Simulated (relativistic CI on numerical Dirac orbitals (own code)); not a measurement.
## One change at a time: Rf⁹⁸⁺

Base calculation: Dirac-Coulomb-Breit CI, orbitals from a KLI potential per configuration, QED by a radiative potential, unscaled Slater integrals.

Configurations in the expansion (outside the closed core 1s2): 2s2 2p2, 2s 2p3, 2p4, 2s2 2p 3s, 2s2 2p 3p, 2s2 2p 3d, 2p3 3s, 2p3 3p, 2p3 3d, 2s 2p2 3s, 2s 2p2 3p, 2s2 2p 4s, 2s 2p2 3d, 2s2 2p 4p, 2s2 2p 4d, 2s2 2p 4f. Levels of other configurations are missing.

Variants: (1) only the first 3 configurations; (2) non-relativistic limit. Shifts of the energy above 2s2 2p2 3P_0, in eV, for the lowest level and the first level of each name with at least 55 % of one term (blank where a level changes its place among those of its configuration and J or its character, or is not in the variant):

| Level | Base | Δ(1) | Δ(2) |
| --- | --- | --- | --- |
| 2s2 2p2 3P_0 | 0.0 | 0.0 | 0.0 |
| 2s2 2p2 3P_1 | 7472.3 | -2.2 | -7472.3 |
| 2s2 2p2 1D_2 | 7485.1 | -2.2 |  |
| 2s2 2p2 3P_2 | 15046.0 | -3.0 |  |
| 2s2 2p2 1S_0 | 15153.0 | -3.3 | -15032.8 |
| 2s 2p3 3D°_3 | 15502.7 | -3.0 | -15173.6 |
| 2s 2p3 3P°_0 | 15635.5 | -2.9 | -15248.1 |
| 2s 2p3 1D°_2 | 15670.0 | -2.3 |  |
| 2s 2p3 3P°_1 | 15677.8 | -2.7 |  |
| 2p4 3P_2 | 16244.5 | -1.9 | -15479.7 |
| 2p4 1S_0 | 16353.4 | -1.6 |  |
| 2p4 3P_1 | 23777.1 | -2.9 | -23012.3 |
| 2p4 1D_2 | 23790.0 | -2.7 | -22967.5 |
| 2s2 2p 3s 3P°_0 | 24571.3 |  | -5518.4 |
| 2s2 2p 3s 3P°_1 | 24573.9 |  | -5521.0 |
| 2s2 2p 3p 3D_1 | 24718.1 |  |  |
| 2s2 2p 3p 3P_0 | 24820.1 |  | -5645.3 |
| 2s 2p2 3s 3P_0 | 25163.4 |  | -5875.2 |
| 2s2 2p 3d 3F°_2 | 27064.6 |  |  |
| 2p4 3P_0 | 31429.3 | -2.8 |  |
| 2s2 2p 3s 3P°_2 | 32180.7 |  | -13127.8 |
| 2s2 2p 3s 1P°_1 | 32196.2 |  | -13124.3 |

At this charge energies of transitions that change n are usually good to better than 1 %, and those within a shell (Δn = 0) to a few per cent.

Ionisation energy from the two ground configurations alone: base 42643.5 eV. The NIST ASD value (theoretical) is 42700 eV.

LS names give the leading component of a level, which can be under half, so a name can repeat, a term be missing and a line seem to break the LS rules.

Run times: 3 timed runs behind this needed 0.12 to 2 s of wall time each, on one thread (processor not recorded).
